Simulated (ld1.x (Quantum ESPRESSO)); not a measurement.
astatine (At) TM: all-electron and pseudo phase curves

astatine (At), norm-conserving Troullier–Martins (Kleinman–Bylander form), made with ld1.x (Quantum ESPRESSO) 7.5 (PBE, scalar-relativistic). Core [Xe] 4f14, reference 5d10 6s2 6p4 (charge +1). Waves: 6p (bound): rc 2.20 bohr; 5d (bound): rc 1.55 bohr; 6s (bound): rc 1.70 bohr. Local part: the s channel. Core correction: none.

The phase is arctan(r·u′/u) with u = r·R(r), unwrapped; energies in Ry, scanned from -6 to 5 Ry. A pole is an energy at which the radial function vanishes at the test radius. The pseudo phase is shifted by a multiple of π to meet the all-electron one at the reference energy, and phase errors are pseudo minus all-electron; the curves can meet again beyond the range given. Levels narrower than the energy grid can be missing from the lists of poles.

| channel | radius (bohr) | reference energy (Ry) | poles, all-electron | poles, pseudo | unbroken range about the reference energy with phases within 0.05 rad | phase error 1 Ry above the reference energy (rad) |
| --- | --- | --- | --- | --- | --- | --- |
| s | 2.40 | -2.05 | -0.73 | -0.75 | below 1.9 | -0.002 |
| p | 2.40 | -1.06 | 1.38 | 1.25 | below 3.2 | -0.004 |
| d | 2.40 | -3.57 | -3.46, 4.61 | -3.46 | below -0.3 | +0.003 |

Phases in the p channel:

```
E (Ry)  all-electron  pseudo
 -6.00         1.367   1.365
 -5.48         1.352   1.350
 -4.96         1.334   1.332
 -4.44         1.311   1.308
 -3.92         1.280   1.277
 -3.40         1.235   1.232
 -2.88         1.166   1.162
 -2.36         1.042   1.038
 -1.84         0.767   0.763
 -1.32         0.021   0.020
 -0.80        -0.897  -0.898
 -0.28        -1.264  -1.268
  0.24        -1.419  -1.425
  0.76        -1.505  -1.513
  1.28        -1.562  -1.574
  1.80        -1.606  -1.622
  2.32        -1.643  -1.667
  2.84        -1.680  -1.715
  3.36        -1.719  -1.776
  3.88        -1.766  -1.867
  4.40        -1.829  -2.038
  4.92        -1.925  -2.493
```

The calculation behind this took 1.9 s of wall time on one thread (processor not recorded).
